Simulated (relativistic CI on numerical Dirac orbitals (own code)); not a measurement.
## Energy levels of Rn15+

These numbers are calculated, not measured: Dirac-Coulomb-Breit CI, KLI orbitals optimised for each configuration, model QED (radiative potential, 1s self-energy scaled to tabulated hydrogen-like ionisation energies), unscaled Slater integrals (own radial code, finite nucleus).

Configuration list (outside the closed core [Kr] 4d10 4f14): 5s²5p⁶5d³, 5s²5p⁶5d²5f, 5s²5p⁵5d⁴, 5s²5p⁶5d²6s, 5s²5p⁶5d²6p, 5s²5p⁶5d²5g, 5s5p⁶5d⁴, 5s²5p⁶5d5f6s, 5s²5p⁶5d6s6p, 5s²5p⁶5d²6d, 5s²5p⁶5d5f², 5s²5p⁶5f³, 5s²5p⁶5f²6s, 5s²5p⁶5f²6p, 5s²5p⁶5f²5g, 5s²5p⁶5d6s², 5s²5p⁶5f6s², 5s²5p⁶6s²6p, 5s²5p⁶5g6s², 5s²5p⁶5d5f6p, 5s²5p⁶5f6s6p, 5s²5p⁶5f6p², 5s²5p⁶5f5g6p, 5s²5p⁶5d6p², 5s²5p⁶6s6p², 5s²5p⁶6p³, 5s²5p⁶5g6p², 5s²5p⁶5d5g², 5s²5p⁶5f5g², 5s²5p⁶5g²6s, 5s²5p⁶5g²6p, 5s²5p⁶5g³. Double excitations out of closed p, d and f shells are left out; levels of such configurations are missing from the list, as are those of other unlisted configurations, and high levels can miss mixing partners. These lack a partner that the ground configuration has and come out too high: 5s²5p⁶5d²6d.

The lowest level is 5s²5p⁶5d³ ⁴F3/2, with 59 % of that term; Hund's rules for 5s²5p⁶5d³ give ⁴F with J = 3/2, in agreement.

```tsv
No.	Configuration	Term	J	E (cm⁻¹)	%	Next component (%)	Lifetime (s)	jj configuration (%)
1	5s²5p⁶5d³	⁴F	3/2	0	59	31 ²D		5d3/2^3 (93)
2	5s²5p⁶5d³	⁴F	5/2	35108	88	11 ²D	8.05e-04	5d3/2^2 5d5/2 (97)
3	5s²5p⁶5d³	⁴P	3/2	45576	41	31 ²P	9.05e-04	5d3/2^2 5d5/2 (94)
4	5s²5p⁶5d³	⁴F	7/2	49479	52	38 ²G	1.62e-02	5d3/2^2 5d5/2 (86)
5	5s²5p⁶5d³	⁴P	1/2	52444	63	37 ²P	2.45e-03	5d3/2^2 5d5/2 (99)
6	5s²5p⁶5d³	²G	9/2	53141	43	35 ²H	2.07e+00	5d3/2^2 5d5/2 (95)
7	5s²5p⁶5d³	⁴P	5/2	79541	66	22 ²D	2.08e-03	5d3/2^2 5d5/2 (71)
8	5s²5p⁶5d³	²G	7/2	86083	49	47 ⁴F	3.55e-04	5d3/2 5d5/2^2 (91)
9	5s²5p⁶5d³	⁴F	9/2	91865	53	46 ²H	6.24e-04	5d3/2 5d5/2^2 (89)
10	5s²5p⁶5d³	⁴P	3/2	97464	41	41 ²D	2.52e-04	5d3/2 5d5/2^2 (98)
11	5s²5p⁶5d³	²P	1/2	101390	63	37 ⁴P	4.25e-04	5d3/2 5d5/2^2 (99)
12	5s²5p⁶5d³	²H	11/2	108322	100		1.33e-03	5d3/2 5d5/2^2 (100)
13	5s²5p⁶5d³	²D	5/2	109196	65	18 ²F	6.01e-04	5d3/2 5d5/2^2 (71)
14	5s²5p⁶5d³	²F	5/2	115483	48	34 ²D	7.55e-04	5d3/2 5d5/2^2 (93)
15	5s²5p⁶5d³	²F	7/2	120612	86	12 ²G	9.36e-04	5d3/2 5d5/2^2 (95)
16	5s²5p⁶5d³	²D	3/2	139319	45	44 ²P	3.11e-04	5d3/2 5d5/2^2 (58)
17	5s²5p⁶5d³	²G	9/2	140437	56	25 ⁴F	2.65e-04	5d5/2^3 (94)
18	5s²5p⁶5d³	²D	3/2	165189	79	14 ²P	2.54e-04	5d5/2^3 (58)
19	5s²5p⁶5d³	²D	5/2	177487	67	22 ²F	1.59e-04	5d5/2^3 (88)
20	5s²5p⁶5d²6s	⁴F	3/2	594108	82	16 ²D	2.86e-07	5d3/2^2 6s (96)
21	5s²5p⁶5d²6s	⁴F	5/2	599299	48	30 ²F	2.19e-07	5d3/2^2 6s (96)
22	5s²5p⁵5d⁴	⁴P°	3/2	623420	21	18 ⁶D°	1.06e-09	5p3/2^3 5d3/2^4 (80)
23	5s²5p⁶5d²6s	⁴P	1/2	627042	66	20 ²S	2.22e-07	5d3/2^2 6s (92)
24	5s²5p⁶5d²6s	⁴F	7/2	638754	87	12 ²F	2.49e-07	5d3/2 5d5/2 6s (98)
25	5s²5p⁶5d²6s	⁴F	5/2	643470	49	41 ²F	2.10e-07	5d3/2 5d5/2 6s (97)
26	5s²5p⁵5d⁴	⁶D°	5/2	643491	43	15 ⁴D°	1.10e-09	5p3/2^3 5d3/2^3 5d5/2 (81)
27	5s²5p⁵5d⁴	⁶D°	7/2	652864	47	17 ⁶F°	1.33e-09	5p3/2^3 5d3/2^3 5d5/2 (57)
28	5s²5p⁶5d²6s	⁴P	3/2	655458	78	15 ²D	2.41e-07	5d3/2 5d5/2 6s (98)
29	5s²5p⁶5d²6s	⁴P	5/2	655605	49	25 ²D	2.05e-07	5d3/2 5d5/2 6s (99)
30	5s²5p⁶5d²6s	⁴F	9/2	657807	56	43 ²G	2.36e-07	5d3/2 5d5/2 6s (85)
31	5s²5p⁵5d⁴	⁶D°	9/2	658796	35	25 ⁴F°	3.02e-09	5p3/2^3 5d3/2^3 5d5/2 (63)
32	5s²5p⁵5d⁴	⁶D°	1/2	659297	36	31 ⁴P°	2.28e-10	5p3/2^3 5d3/2^3 5d5/2 (86)
33	5s²5p⁶5d²6s	²P	3/2	662920	45	30 ²D	1.91e-07	5d3/2 5d5/2 6s (95)
34	5s²5p⁶5d²6s	²G	7/2	664856	58	38 ²F	1.88e-07	5d3/2 5d5/2 6s (95)
35	5s²5p⁵5d⁴	²D°	3/2	667332	26	26 ⁴F°	8.45e-10	5p3/2^3 5d3/2^3 5d5/2 (82)
36	5s²5p⁶5d²6s	²P	1/2	667741	76	22 ⁴P	1.72e-07	5d3/2 5d5/2 6s (97)
37	5s²5p⁵5d⁴	²G°	7/2	675604	23	21 ²F°	1.68e-09	5p3/2^3 5d3/2^3 5d5/2 (87)
38	5s²5p⁵5d⁴	⁴G°	11/2	676152	38	30 ⁶F°	4.56e-09	5p3/2^3 5d3/2^3 5d5/2 (78)
39	5s²5p⁵5d⁴	⁴D°	3/2	681548	24	20 ⁴P°	3.94e-10	5p3/2^3 5d3/2^3 5d5/2 (68)
40	5s²5p⁵5d⁴	⁴F°	5/2	684064	34	15 ⁴G°	3.94e-10	5p3/2^3 5d3/2^3 5d5/2 (82)
41	5s²5p⁵5d⁴	⁴D°	5/2	689754	31	22 ⁶P°	4.64e-10	5p3/2^3 5d3/2^3 5d5/2 (63)
42	5s²5p⁵5d⁴	⁴H°	9/2	692686	24	17 ⁴G°	1.57e-09	5p3/2^3 5d3/2^2 5d5/2^2 (54)
43	5s²5p⁶5d²6s	²G	9/2	696880	56	43 ⁴F	2.21e-07	5d5/2^2 6s (85)
44	5s²5p⁵5d⁴	⁴F°	7/2	697437	26	20 ⁴G°	6.36e-10	5p3/2^3 5d3/2^2 5d5/2^2 (58)
45	5s²5p⁵5d⁴	⁴G°	5/2	698892	38	16 5s²5p⁶5d²5f ⁴G°	1.11e-10	5p3/2^3 5d3/2^3 5d5/2 (39)
```

Energies count from the lowest computed level; ° marks odd parity; lifetimes are radiative, by E1, M1, E2, M2, E3 decay to levels of this space only. Filled j subshells are mostly left out of the jj labels.

The mean weight of the leading LS term, summed over parents, in these 45 levels is 52 %, and that of the leading jj configuration (from the same eigenvectors) 84 %, so jj coupling describes them better and the LS labels are nominal.

At this charge energies of transitions that change n are usually good to better than 1 %, and those within a shell (Δn = 0) to a few per cent. Terms inside the open d or f shell come out 10 to 20 % too wide with unscaled integrals. Levels and lines within the n = 5 or 6 shells can be off by up to 10 % or somewhat more, and those that change n by about 2 %, since core polarisation is missing.

LS names give the leading component of a level, which can be under half, so a name can repeat, a term be missing and a line seem to break the LS rules.

Run time: the calculation behind this took 2.5 s of wall time on one thread of Intel Xeon 6975P-C (Granite Rapids). The host was shared, so the time is rough.
